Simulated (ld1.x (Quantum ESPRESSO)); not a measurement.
# Scattering properties, PAW potential for lithium (Li)

Li, PAW, made with ld1.x (Quantum ESPRESSO) 7.5 (PBE, scalar-relativistic). Core none, reference 1s2 2s1 2p0. Waves: 1s (bound): rcut 1.00, rcutus 1.30 bohr; 2s (bound): rcut 1.00, rcutus 1.30 bohr; 2p (bound, empty): rcut 3.70, rcutus 4.30 bohr; 2p channel at 4.6 Ry: rcut 3.70, rcutus 4.30 bohr. Local part: all-electron potential smoothed inside 3.35 bohr (lloc = -1). Core correction: none. Augmentation charge: BESSEL, radius 0.90 bohr.

The phase is arctan(r·u′/u) with u = r·R(r), unwrapped; energies in Ry, scanned from -6 to 5 Ry. A pole is an energy at which the radial function vanishes at the test radius. The pseudo phase is shifted by a multiple of π to meet the all-electron one at the reference energy, and phase errors are pseudo minus all-electron; the curves can meet again beyond the range given. Levels narrower than the energy grid can be missing from the lists of poles.

```csv
channel,radius (bohr),reference energy (Ry),"poles, all-electron","poles, pseudo",unbroken range about the reference energy with phases within 0.05 rad,phase error 1 Ry above the reference energy (rad)
s,4.63,-0.21,"0.05, 1.88, 4.80","0.05, 1.91, 4.96",below 2.9,+0.029
p,4.63,-0.08,"0.23, 1.75, 4.28","0.40, 4.28",below 0.1,+1.855
```

The ghost test of this file was not conclusive. Its overlap operator is not positive definite in a basis up to 400 Ry (lowest eigenvalue p -0.03), so the file is unfit for use: the generalised eigenproblem breaks down once the basis is large enough, and its test numbers describe a broken file.

Phases in the p channel:

```csv
E (Ry),all-electron,pseudo
-6.00,1.482,1.483
-5.48,1.477,1.479
-4.96,1.472,1.475
-4.44,1.467,1.470
-3.92,1.460,1.464
-3.40,1.451,1.456
-2.88,1.440,1.446
-2.36,1.425,1.434
-1.84,1.405,1.416
-1.32,1.370,1.387
-0.80,1.300,1.327
-0.28,0.954,1.000
0.24,-1.581,-1.487
0.76,-2.290,-1.663
1.28,-4.535,-1.752
1.80,-4.725,-1.895
2.32,-4.863,-2.526
2.84,-5.866,-4.272
3.36,-7.676,-4.568
3.88,-7.806,-4.665
4.40,-7.867,-4.725
4.92,-7.926,-4.783
```

Cost: the calculation behind this took 0.6 s on one thread (processor not recorded).
